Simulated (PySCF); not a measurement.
The aim was a calculation of H₃Si, charge +1, singlet, at a GFN2-xTB geometry (a state made from the parent by changing its charge) with M062X/6-31G* in PySCF.

PySCF was given this input:
```python
from pyscf import gto, scf, dft

mol = gto.M(
    atom='''
Si
H  1 1.464874
H  1 1.464874 2 120.000000
H  1 1.464874 3 120.000000 2 -180.000000
''',
    basis='6-31g*',
    charge=1,
    verbose=5,
)

mf = dft.RKS(mol)
mf.xc = 'm062x'
mf.grids.level = 0
mf.kernel()
mf.analyze()
```

What the program printed (banner, timings and long lists left out):

```
PySCF version 2.14.0

[INPUT] verbose = 5
[INPUT] max_memory = 4000
[INPUT] num. atoms = 4
[INPUT] num. electrons = 16
[INPUT] charge = 1
[INPUT] spin (= nelec alpha-beta = 2S) = 0
[INPUT] symmetry False subgroup None
[INPUT] Mole.unit = angstrom
[INPUT] Symbol           X                Y                Z      unit          X                Y                Z       unit  Magmom
[...]
[INPUT] ---------------- BASIS SET ----------------
[INPUT] l, kappa, [nprim/nctr], expnt,             c_1 c_2 ...
[INPUT] H
[...]
                                2.8253937         0.23472695
                                0.6401217         0.81375733
[...]
[INPUT] Si
[...]
                                2425.58           0.0149288
                                553.867           0.0728478
                                156.34            0.24613
                                50.0683           0.485914
                                17.0178           0.325002
[...]
                                69.8731           -0.0357146
                                22.3363           -0.114985
                                8.15039           0.0935634
                                3.13458           0.603017
                                1.22543           0.418959
[...]
                                0.572922          0.00431572
                                0.222192          1.09818
[...]
                                69.8731           0.0326679
                                22.3363           0.134721
                                8.15039           0.328678
                                3.13458           0.44964
                                1.22543           0.261372
[...]
                                0.572922          0.253539
                                0.222192          0.800669
[...]
nuclear repulsion = 15.7979489527161
number of shells = 14
number of NR pGTOs = 63
number of NR cGTOs = 24
basis = 6-31g*
ecp = {}

******** <class 'pyscf.dft.rks.RKS'> ********
method = RKS
initial guess = minao
damping factor = 0
level_shift factor = 0
DIIS = <class 'pyscf.scf.diis.CDIIS'>
diis_start_cycle = 1
diis_space = 8
diis_damp = 0
SCF conv_tol = 1e-09
SCF conv_tol_grad = None
SCF max_cycles = 50
direct_scf = True
direct_scf_tol = 1e-13
XC library pyscf.dft.libxc version 7.1.2
    S. Lehtola, C. Steigemann, M. J. T. Oliveira, and M. A. L. Marques,  SoftwareX 7, 1–5 (2018)
XC functionals = m062x
    Y. Zhao and D. G. Truhlar,  Theor. Chem. Acc. 120, 215 (2008)
[...]
converged SCF energy = -290.812865277948
Total Energy =                        -290.812865277948447
[...]
0 Si 3dxy        0.00609   0.00000   0.99998  -0.00000   0.00000
0 Si 3dyz       -0.00000   1.00000  -0.00000  -0.00000  -0.00000
0 Si 3dz^2       0.00000   0.00000   0.00000   0.43928  -0.00000
0 Si 3dxz       -0.00000  -0.00000   0.00000  -0.00000  -0.80602
0 Si 3dx2-y2     0.00000   0.00000   0.00000   0.74911   0.00000
1 H 1s           0.00000  -0.00000  -0.00000  -0.03453  -0.00000
1 H 2s           0.00000  -0.00000   0.00000  -0.23506  -0.00000
2 H 1s          -0.00000  -0.00000  -0.00000  -0.03531  -0.01492
2 H 2s          -0.00000  -0.00000  -0.00000  -0.24061  -0.38166
3 H 1s           0.00000   0.00000  -0.00000  -0.03531   0.01492
3 H 2s           0.00000   0.00000  -0.00000  -0.24061   0.38166
               #21       #22       #23       #24
0 Si 1s          0.00000  -0.00032   0.00000  -0.00001
0 Si 2s         -0.00002  -0.00034  -0.00000  -0.00006
0 Si 3s          0.00098  -0.21755   0.00000  -0.00546
0 Si 4s         -0.00202   0.08256  -0.00000   0.00224
0 Si 2px         0.00023  -0.00008  -0.00000   0.00105
0 Si 2py        -0.00000  -0.00000  -0.00000   0.00000
0 Si 2pz        -0.00000   0.00000   0.00120   0.00000
0 Si 3px         0.07929   0.00669   0.00000  -0.26140
0 Si 3py         0.00000   0.00000   0.00000  -0.00000
0 Si 3pz        -0.00000  -0.00000  -0.26014  -0.00000
0 Si 4px        -0.22712  -0.00343  -0.00000   0.09812
0 Si 4py         0.00000  -0.00000   0.00000   0.00000
0 Si 4pz         0.00000   0.00000   0.09593   0.00000
0 Si 3dxy       -0.00000   0.00000   0.00000   0.00000
0 Si 3dyz        0.00000   0.00000  -0.00000  -0.00000
0 Si 3dz^2       0.69783  -0.21403  -0.00000   0.46459
0 Si 3dxz       -0.00000   0.00000   0.54434   0.00000
0 Si 3dx2-y2    -0.40721  -0.35644   0.00000  -0.27837
1 H 1s           0.01755   0.12262  -0.00000   0.22573
1 H 2s           0.44356  -0.47568   0.00000  -0.61826
2 H 1s          -0.00835   0.12919   0.19075  -0.10727
2 H 2s          -0.21465  -0.49913  -0.52633   0.29364
3 H 1s          -0.00835   0.12919  -0.19075  -0.10727
3 H 2s          -0.21465  -0.49913   0.52633   0.29364
 ** Mulliken pop on meta-lowdin orthogonal AOs  **
 ** Mulliken pop  **
[...]
 ** Mulliken atomic charges  **
charge of    0Si =      0.91635
charge of    1H =      0.02968
charge of    2H =      0.02699
charge of    3H =      0.02699

WARN: System has nonzero charge 1; the dipole moment is origin-dependent.
Location of origin: [0. 0. 0.]

Dipole moment(X, Y, Z, Debye):  0.02424, -0.00000, -0.00000
```

**Question.** Diagnose this run.

**Answer.** grids.level = 0 is too coarse. The run ends without an error, but with the wrong result: -290.81287 Eh against -290.87549 Eh for the correct input (39.30 kcal/mol). Signs: electrons on the grid 16.003 in place of 16.000. Mend: leave the default.
```diff
 mf.xc = 'm062x'
-mf.grids.level = 0
 mf.kernel()
```
